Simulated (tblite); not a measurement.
Write Cartesian coordinates for `CC(C)O[SiH2]O[SiH](O)O` as optimised with GFN2-xTB.

```
atom  x, y, z in Å
C1    -2.942   -1.085    0.262
C2    -2.046    0.119    0.540
C3    -2.430    1.304   -0.339
O4    -0.719   -0.277    0.337
Si5    0.625    0.588    0.159
O6     1.736   -0.578    0.166
Si7    3.305   -0.856   -0.079
O8     3.857    0.070   -1.282
O9     4.200   -0.471    1.226
H10   -3.977   -0.848    0.493
H11   -2.625   -1.928    0.870
H12   -2.863   -1.366   -0.785
H13   -2.151    0.415    1.596
H14   -3.479    1.549   -0.199
H15   -2.256    1.055   -1.382
H16   -1.823    2.169   -0.083
H17    0.859    1.481    1.300
H18    0.681    1.319   -1.105
H19    3.368   -2.270   -0.397
H20    4.748    0.403   -1.229
H21    3.925   -0.775    2.086
```

Any rigid rotation of these coordinates is as good. Atoms count from 1 in this order. Si5 (oxygen-bound silicon) is distorted tetrahedral (angles from 100.8° to 113.4°). Of the pairs four or more bonds apart, Si5···H16 is among the closest relative to their van der Waals radii: 2.92 Å, 89 % of the sum of Bondi's values. The O–Si distances run from 1.608 Å (O4–Si5, drawn single) to 1.629 Å (Si7–O9, drawn single), a spread of 0.021 Å. O4 (silyl ether oxygen) is bent (angle 131.0°).

Bonds between heavy atoms (Å): C1–C2 1.527, C2–C3 1.524, C2–O4 1.399, O4–Si5 1.608, Si5–O6 1.611, O6–Si7 1.612, Si7–O8 1.616, Si7–O9 1.629.

The geometry is computed with GFN2-xTB (gas phase).

Point group: C1 (no symmetry element, even within 0.4 Å). Its lowest GFN2-xTB frequency is 13 cm⁻¹, too small to tell a flat minimum from a shallow saddle. The numbers are those of one conformer (C1–C2–O4–Si5 165°, C2–O4–Si5–O6 173°, O4–Si5–O6–Si7 172°, Si5–O6–Si7–O8 -36°, O6–Si7–O8–H 145°). 3 starts were optimised and ended at 0.00, 0.54 and 0.65 kcal/mol (GFN2-xTB); the lowest of these is shown.

Wall time of the runs with 21 atoms in the input: GFN2-xTB harmonic vibrations run, 1.8 s; GFN2-xTB geometry optimisation, 3.7 s. They ran on one thread of Arm Neoverse N1. The times give a sense of scale, and aren't a controlled comparison. The hosts were shared with other jobs, which can slow a run.
